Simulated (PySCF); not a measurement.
Match the calculated data to a structure.

All candidates are C5H3F2N.

* Polarisability: 62.2 au [CAM-B3LYP/def2-SVPD]
* Triplet: lowest triplet excitation (Tamm–Dancoff): 4.24 eV [TDA CAM-B3LYP/def2-SVPD]
* Rotational structure: rotational constants A, B, C: 3.882, 1.785, 1.223 GHz [GFN2-xTB]
* UV, strongest line: among the 8 lowest singlet transitions: S7 at 7.59 eV (163 nm, f = 0.456) [TDDFT CAM-B3LYP/def2-SVPD]
* UV, first state: lowest singlet excitation: 5.13 eV (241 nm, f = 0.004) [TDDFT CAM-B3LYP/def2-SVPD]
* Dipole: 0.77 D [CAM-B3LYP/def2-SVPD]

The electronic properties come from PySCF, for the isolated species, density fitting. Levels stand in brackets. Geometry: GFN2-xTB; no solvent, vibrations or thermal averaging.

Question: Which candidate is it?
A. `Fc1ccc(F)nc1`
B. `C=C(F)/C(F)=C\C#N`
C. `Fc1cccc(F)n1`
D. `N#C[C@@]1(F)C/C1=C/F`
E. `Fc1cncc(F)c1`

Answer: E. It is `Fc1cncc(F)c1`. Numbering: `[F:1][c:2]1[cH:3][n:4][cH:5][c:6]([F:7])[cH:8]1`. Its formula, C5H3F2N, gives 4 degrees of unsaturation: 1 ring and 3 π bonds in the structure found (Kekulé form). S1 is mainly HOMO−1→LUMO (weight 0.98); the largest Löwdin shares of the orbital it empties are 0.60 on the pyridine-type nitrogen and 0.11 on each of 2 atoms of one kind (aromatic CH next to a ring nitrogen), of the orbital it fills 0.25 on the pyridine-type nitrogen, 0.23 on the aromatic CH carbon and 0.11 on each of 2 atoms of one kind (aromatic C–F carbon). The optimised geometry has point group C2v and is an asymmetric top.

The others, at the same levels:
- `N#C[C@@]1(F)C/C1=C/F` fails: its computed lowest singlet excitation is 6.28 eV (197 nm, f = 0.000) (against 5.13 eV), strongest line among the 8 lowest singlet transitions is S2 at 6.76 eV (183 nm, f = 0.301) (against S7 at 7.59 eV) and rotational constant A is 2.887 GHz (against 3.882 GHz).
- `C=C(F)/C(F)=C\C#N` fails: its computed lowest triplet excitation (Tamm–Dancoff) is 2.86 eV (against 4.24 eV), strongest line among the 8 lowest singlet transitions is S1 at 5.22 eV (238 nm, f = 0.667) (against S7 at 7.59 eV) and static isotropic polarisability is 71.6 au (against 62.2 au).
- `Fc1cccc(F)n1` fails: its computed lowest singlet excitation is 5.49 eV (226 nm, f = 0.074) (against 5.13 eV) and dipole moment is 3.99 D (against 0.77 D).
- `Fc1ccc(F)nc1` fails: its computed lowest singlet excitation is 5.31 eV (234 nm, f = 0.075) (against 5.13 eV), rotational constant A is 5.878 GHz (against 3.882 GHz) and dipole moment is 2.40 D (against 0.77 D).

Each candidate is one conformer, not necessarily the lowest. Dipoles, sizes and rotational constants follow the conformer. The torsions of the flexible species, by atom-mapped SMILES:
- `[CH2:1]=[C:2]([F:3])/[C:4]([F:5])=[CH:6]\[C:7]#[N:8]`: C1–C2–C4–F5 0°

Timing: 5 timed runs behind this (TDDFT CAM-B3LYP/def2-SVPD; inputs of 11 atoms) took 25 to 34 s of wall time each (median 30 s), on one thread of Arm Neoverse V2 (where recorded). Some hosts were shared with other jobs, which can slow a run.
